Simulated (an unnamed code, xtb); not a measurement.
Ligand exchange: C2H3N + GaH(CH3)(NH2) → CH2N2 + GaH(CH3)2

Gas-phase species: C2H3N (acetonitrile) `CC#N`, singlet; GaH(CH3)(NH2), singlet; CH2N2 (cyanamide) `N#CN`, singlet; GaH(CH3)2, singlet. The partners trade CH3 for NH2: C–CH3 and Ga–NH2 bonds give way to C–NH2 and Ga–CH3.

Shapes, held fixed at every level: PBE0-D4/def2-TZVP. Programs: unnamed code, xtb 6.7.1. Electronic energies: no zero-point or thermal term.

```json
{"level": "GFN0-xTB", "kind": "semi-empirical", "ΔE (kJ/mol)": "+30.5", "less CCSD(T)/def2-TZVPP": "-74.6", "core time (sum over the molecules)": "–"}
{"level": "HF/def2-SVP", "kind": "Hartree–Fock", "ΔE (kJ/mol)": "+98.5", "less CCSD(T)/def2-TZVPP": "-6.6", "core time (sum over the molecules)": "–"}
{"level": "SPW92/def2-TZVPP", "kind": "LDA", "ΔE (kJ/mol)": "+88.9", "less CCSD(T)/def2-TZVPP": "-16.2", "core time (sum over the molecules)": "8.9 s"}
{"level": "PBE-D4/def2-TZVPP", "kind": "GGA", "ΔE (kJ/mol)": "+89.5", "less CCSD(T)/def2-TZVPP": "-15.6", "core time (sum over the molecules)": "15 s"}
{"level": "r2SCAN0-D4/def2-TZVPP", "kind": "global hybrid", "ΔE (kJ/mol)": "+96.2", "less CCSD(T)/def2-TZVPP": "-8.9", "core time (sum over the molecules)": "28 s"}
{"level": "wB97M-V/def2-TZVPP", "kind": "range-separated hybrid", "ΔE (kJ/mol)": "+98.6", "less CCSD(T)/def2-TZVPP": "-6.5", "core time (sum over the molecules)": "61 s"}
{"level": "wB97X-V/def2-TZVPP", "kind": "range-separated hybrid", "ΔE (kJ/mol)": "+98.7", "less CCSD(T)/def2-TZVPP": "-6.4", "core time (sum over the molecules)": "46 s"}
{"level": "CCSD(T)/def2-TZVPP", "kind": "coupled cluster or CI", "ΔE (kJ/mol)": "+105.1", "less CCSD(T)/def2-TZVPP": "0.0", "core time (sum over the molecules)": "–"}
```

The highest level, CCSD(T)/def2-TZVPP, gives ΔE = +105.1 kJ/mol; the levels span +30.5 to +105.1. GFN0-xTB strays far from the other rows. The column of differences is taken from that level and isn't an error. No measured value is set beside it here. Relativity is left out for Ga. Outer-core shells of Ga are correlated, in sets that cover them unevenly. CCSD(T)/def2-TZVPP lies outside the range of the other correlated levels here, so it shouldn't be taken on trust. Core time is wall time times threads, on shared x86 and Arm servers, and rough.

Time and hardware: timed runs on various AMD EPYC, Arm Neoverse and Intel Xeon processors (where recorded). Of these: CCSD(T)/def2-SVP single point in the unnamed code (4 runs, 5 to 10 atoms), 0.4 to 4.6 s each on 2 to 4 threads; wB97M-V/def2-TZVPP single point in the unnamed code (4 runs, 5 to 10 atoms), 1.4 to 14 s each on 2 to 4 threads; CCSD(T)/def2-TZVPP single point in the unnamed code (4 runs, 5 to 10 atoms), 2.7 to 85 s each on 2 to 4 threads. This isn't a like-for-like benchmark. Some hosts were shared, so the times are rough. The unnamed code was a development build.
